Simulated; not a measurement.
Results of a calculation; reference values are marked as such.
Lv, 116 electrons, occupied as [Rn] 5f14 6d10 7s2 7p4 (a chosen configuration; the ground configuration is not known). Level of theory: Dirac Kohn-Sham, BLYP, spin-unpolarised, spherical densities, point nucleus; open shells are shared between the two j in proportion to 2j + 1 (a radial shooting solver on a logarithmic mesh with Libxc functionals).

Radial electron density D(r) = 4 pi r^2 rho(r):

```
   r/bohr * D(r) (the largest magnitude, 241, reaches the edge; | marks zero)
 0.001338 |                            *
 0.001858 |                                    *
 0.002559 |                                           *
 0.003524 |                                                *
 0.004892 |                                                  *
 0.006736 |                                                *
 0.009352 |                                           *
  0.01288 |                                        *
  0.01774 |                                            *
  0.02462 |                                                    *
   0.0339 |                                                   *
  0.04707 |                                            *
  0.06481 |                                                 *
  0.08926 |                                                      *
   0.1239 |                                         *
   0.1706 |                                         *
    0.235 |                                       *
   0.3262 |                    *
   0.4492 |                  *
   0.6236 |             *
   0.8588 |       *
    1.183 |    *
    1.642 | *
    2.261 |*
    3.114 *
    4.322 *
    5.952 *
    8.263 *
    11.38 *
```

D(r) has 5 maxima, at r = 0.00481, 0.0287, 0.0844, 0.199, 0.456 bohr, and minima at 0.0126, 0.0506, 0.145, 0.389 bohr, inside which lie 2.32, 10.44, 30.33, 63.85 electrons.

The calculation behind this took 0.35 s on one thread (processor not recorded).
